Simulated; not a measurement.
The gradient vanishes at this geometry of MoH5.

```xyz
6

Mo    -0.5160     0.0000    -0.3757
H     -0.0906     0.0000     1.1689
H      0.7455     0.0000    -1.4476
H      1.0102     0.0000     0.1634
H     -0.5746     1.3954     0.5082
H     -0.5746    -1.3954     0.5082
```
Charge 0, spin multiplicity 2.

Task: Is this stationary point a minimum or a saddle point for MP2/def2-TZVP with def2 ECPs, unrestricted, no frozen orbitals? Give the evidence from the Hessian.

Result: First-order saddle, 453i cm⁻¹. Vibrational wavenumbers (cm⁻¹): 453i, 322, 684, 871, 872, 920 (the lowest ones). The lowest imaginary mode moves mainly H4. Stepping along it and relaxing lowers the energy by 1.83 kcal/mol: the bonds are kept, in a shape that is five-coordinate with largest angles of 116° and 114° (that point against this one: sorted bond angles differing by up to 28°), and the point group is then Cs (minimum). At the final point <S²> of the reference = 0.80. Spin–orbit coupling is left out, which matters for heavy atoms. The multiplicity was held at 2; other spin states were not compared, and one may lie lower.
